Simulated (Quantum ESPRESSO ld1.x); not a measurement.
Problem. These are the eigenvalues of the occupied orbitals of an atom or ion with whole-number occupations (hartree). All-electron calculation, Dirac Kohn-Sham, BLYP, spin-unpolarised, spherical densities, point nucleus. Program: ld1.x of Quantum ESPRESSO 7.5.

1s1/2: -3528.21
2s1/2: -721.602
2p1/2: -698.028
2p3/2: -607.379
3s1/2: -249.254
3p1/2: -238.908
3p3/2: -217.702
3d3/2: -201.362
3d5/2: -196.815
4s1/2: -121.178
4p1/2: -116.667
4p3/2: -109.443

Which element is it, and in what charge state? The configuration may be excited. Open shells, if any, are shared by 2j + 1.

Solution. Z = 84, polonium, charge +52: Po52+ in [Ar] 3d10 4s2 4p2. The list shows which subshells hold electrons but not how many an open one holds; the 1s level, -3528.2 hartree, gives Z - s = 84.0 by -(Z - s)^2/2, which with screening and relativity narrows Z to a few neighbours, and the depths of the outer levels then fix element, charge and occupations together.

Cost: the calculation behind this took 1.4 s of wall time on one thread (processor not recorded).
